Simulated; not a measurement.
Consider the formal exchange of groups at the Si–O bond: `O[SiH2]OC=S` + `O=CO[SiH3]` → `O=CO[SiH2][SiH2]O` + `OC=S`.

Program: an electronic-structure code. Geometries: PBE0-D4/def2-TZVP. ΔE: electronic, gas phase. CCSD(T)/CBS is the MP2 limit (def2-TZVPP, def2-QZVPP) plus CCSD(T) − MP2 in def2-TZVPP, frozen cores. This one scheme is used for every species. Functionals use def2-TZVPP. One conformer a species, not always the lowest.

```
             level  ΔE (eV)
           PBE0-D4     0.82
           ωB97M-V     1.04
              PBE0     0.86
SCS-MP2/def2-TZVPP     1.20
     HF/def2-QZVPP     1.34
    MP2/def2-QZVPP     1.15
SCS-MP2/def2-QZVPP     1.19
      HF/CBS(def2)     1.34
```

(1) What does CCSD(T)/CBS give? (An estimate is asked.)

Largest T1 diagnostic among the species: 0.018.

## Answers

(1) The calculation gave: +1.04 eV. The listed levels differ from it by -0.22, 0.00, -0.18, 0.16, 0.30, 0.11, 0.15, 0.30 eV.

From PBE to PBE0 (25 % exact exchange), in def2-TZVPP and without D4, ΔE moves by +0.09 eV. In def2-TZVPP, CCSD(T) changes the Hartree–Fock value by −0.26 eV (the triples alone add −0.04 eV) and MP2 changes it by −0.17 eV. The D4 term adds −0.06 eV with B3LYP and −0.03 eV with PBE0; it sums over pairs of atoms, weighted by their polarisabilities, and B3LYP, whose exchange is more repulsive, gets the larger term.

B3LYP here is the variant with VWN-RPA as its local correlation; programs differ in this.

CCSD(T)/CBS has its own doubt, a few kJ/mol and more with outer-core shells, so smaller differences from it don't rank the levels.

Wall-clock times of runs on species here (5 to 12 atoms): PBE0-D4/def2-TZVPP single point (4 runs), 1.3 to 2.4 s each on 2 to 4 threads, plus one NVIDIA H100 GPU for one of the runs; PBE0-D4/def2-TZVP vibrational analysis (3 runs), 22 s to 1.7 min each on 2 to 4 threads. They ran on various AMD EPYC, Arm Neoverse and Intel Xeon processors (where recorded). Some hosts and some GPUs were shared, so the times are rough. The program was a development build.
